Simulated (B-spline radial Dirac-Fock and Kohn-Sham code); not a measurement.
## Binding energies of Es

System: atomic einsteinium, configuration [Rn] 5f11 7s1 7p1 (an excited configuration); nuclear rms radius 5.8505 fm (A = 252).

The run's input, task.json:

```json
{"items": [{
  "Z": 99,
  "q": 0,
  "cfg": [[1, 0, 2], [2, 0, 2], [2, 1, 6], [3, 0, 2], [3, 1, 6], [3, 2, 10], [4, 0, 2], [4, 1, 6], [4, 2, 10], [4, 3, 14], [5, 0, 2], [5, 1, 6], [5, 2, 10], [5, 3, 11], [6, 0, 2], [6, 1, 6], [7, 0, 1], [7, 1, 1]],
  "A": 252,
  "rrms": 5.8505,
  "do": ["binding"]
}]}
```

Launch: `python xray_run.py task.json out`

Calculated with a radial B-spline solver, using multi-electron Dirac-Fock with separately optimised hole states, Breit and Lamb-shift corrections added in first order. Electron correlation is not included. Energies are counted from the vacuum level. Subshells whose hole state is unreliable or did not converge are left out.

All terms are in eV, carry their sign (relaxation lowers the binding energy) and add up to the binding energy; ⟨r⟩ is the mean radius of the orbital in the initial state.

| subshell | −ε (Koopmans) | relaxation | Gaunt | retardation | self-energy | vacuum polarisation | binding energy | ⟨r⟩ (bohr) |
| --- | --- | --- | --- | --- | --- | --- | --- | --- |
| K (1s) | 139470.1 | -115.50 | -689.43 | 67.18 | -463.37 | 129.65 | 138398.6 | 0.012 |
| L1 (2s) | 27007.2 | -70.60 | -87.40 | 7.01 | -79.90 | 21.86 | 26798.2 | 0.050 |
| L2 (2p1/2) | 26087.5 | -77.01 | -146.27 | 12.98 | -10.18 | 3.38 | 25870.4 | 0.040 |
| L3 (2p3/2) | 20532.8 | -69.30 | -88.69 | 22.06 | -7.47 | -0.61 | 20388.8 | 0.052 |
| M1 (3s) | 7066.8 | -42.16 | -17.95 | 1.50 | -18.79 | 5.18 | 6994.6 | 0.131 |
| M2 (3p1/2) | 6646.3 | -43.97 | -29.70 | 2.10 | -2.92 | 0.89 | 6572.7 | 0.123 |
| M3 (3p3/2) | 5330.1 | -39.69 | -17.47 | 4.59 | -2.06 | -0.19 | 5275.3 | 0.143 |
| M4 (3d3/2) | 4679.8 | -43.71 | -13.20 | 1.34 | 1.09 | -0.22 | 4625.1 | 0.123 |
| M5 (3d5/2) | 4426.7 | -42.37 | -9.34 | 1.46 | 0.47 | -0.20 | 4376.7 | 0.129 |
| N1 (4s) | 1924.5 | -22.14 | -4.34 | 0.37 | -5.15 | 1.43 | 1894.6 | 0.284 |
| N2 (4p1/2) | 1729.1 | -22.40 | -7.25 | 0.48 | -0.71 | 0.24 | 1699.5 | 0.281 |
| N3 (4p3/2) | 1369.3 | -20.11 | -3.83 | 1.14 | -0.49 | -0.07 | 1346.0 | 0.318 |
| N4 (4d3/2) | 1061.6 | -20.57 | -2.32 | 0.20 | 0.33 | -0.07 | 1039.2 | 0.312 |
| N5 (4d5/2) | 997.0 | -19.92 | -1.37 | 0.24 | 0.17 | -0.06 | 976.0 | 0.323 |
| O1 (5s) | 457.7 | -10.89 | -1.03 | 0.08 | -1.35 | 0.38 | 444.9 | 0.583 |
| O2 (5p1/2) | 375.6 | -10.52 | -1.67 | 0.10 | -0.15 | 0.06 | 363.5 | 0.602 |
| O3 (5p3/2) | 284.2 | -9.07 | -0.78 | 0.26 | -0.09 | -0.02 | 274.5 | 0.679 |
| O4 (5d3/2) | 161.8 | -8.09 | -0.32 | 0.02 | 0.10 | -0.02 | 153.4 | 0.747 |
| O5 (5d5/2) | 147.7 | -7.64 | -0.12 | 0.03 | 0.06 | -0.02 | 140.0 | 0.775 |
| O6,7 (5f) | 13.49 | -4.71 | 0.14 | -0.03 | 0.05 | -0.01 | 8.93 | 1.151 |
| P2 (6p1/2) | 44.65 | -2.88 | -0.25 | 0.01 | -0.02 | 0.01 | 41.52 | 1.438 |
| P3 (6p3/2) | 29.32 | -2.13 | -0.09 | 0.03 | 0.00 | -0.01 | 27.13 | 1.712 |
| Q1 (7s) | 7.15 | -0.33 | -0.01 | 0.00 | -0.02 | 0.01 | 6.80 | 3.968 |
| Q2,3 (7p) | 3.12 | -0.05 | 0.00 | 0.00 | 0.00 | 0.00 | 3.07 | 6.502 |

For the deepest level, K (1s), the Breit terms make up -0.450 % of the binding energy, QED -0.241 % and orbital relaxation -0.083 %.

Spin-orbit splittings: 2p 5481.6 eV, 3p 1297.4 eV, 3d 248.4 eV, 4p 353.5 eV, 4d 63.13 eV, 5p 88.95 eV, 5d 13.39 eV.
